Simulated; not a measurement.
Program: an electronic-structure code.

input.yaml

```yaml
crystal:
  periodic: [false, false, false]
  atoms:
    - { symbol: Si, position_ang: [-0.56, 0.6664, -1.0536] }
    - { symbol: H, position_ang: [0.2578, -0.9376, -0.5519] }
    - { symbol: F, position_ang: [-0.4823, 0.2805, -2.6018] }
    - { symbol: F, position_ang: [0.4313, 1.8943, -1.0161] }
    - { symbol: F, position_ang: [-2.1117, 0.8674, -0.9015] }
    - { symbol: H, position_ang: [0.0401, -0.1291, 1.516] }
    - { symbol: F, position_ang: [-0.5031, 0.7786, 0.9415] }
    - { symbol: H, position_ang: [0.5809, -1.2718, 0.317] }
    - { symbol: O, position_ang: [0.7195, -1.2023, 1.5842] }
    - { symbol: H, position_ang: [1.6275, -0.9465, 1.7663] }
magnetization:
  spin_polarized: true
basis:
  gaussian: { orbitals: STO-3G }
hamiltonian:
  xc: pbe
  dispersion: d4
md:
  timestep: 0.5
  n_steps: 25
  ensemble: nvt_langevin
  initial_velocities: maxwell_boltzmann
  seed: 181741
```

Run as:

```bash
$ dft run input.yaml --threads 1 --pin off --max-ram 2048MiB --backend cpu --events-out ev --progress --plain --runs-dir out
```

Problem. What happens when this is run?

Solution. The input was rejected before any iteration.

```
Error: invalid value for `md.temperature`: is required — the nvt_* ensembles, npt_langevin and the maxwell_boltzmann velocity draw need a target temperature in K
```

Time and hardware: the PBE-D4/STO-3G dynamics run behind this (10 atoms in its input) lasted 0.03 s of wall time on one thread of Arm Neoverse V1. The host was shared, so the time is rough. The program was a development build.
